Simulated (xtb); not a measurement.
Here is a job for xtb.
```
$ xtb mol.xyz --gfn 2 --chrg -1 --opt vtight --json

# file mol.xyz
2

S      0.00933987    -0.05682675    -0.63085588
H     -0.08023604     0.03337134     0.68088751
```

### Question
Predict the HOMO-LUMO gap from GFN2-xTB run with xtb 6.7.1.

### Answer
5.17 eV

### Question
What total energy at the end of the optimisation does GFN2-xTB give?

### Answer
-3.9500 Eh
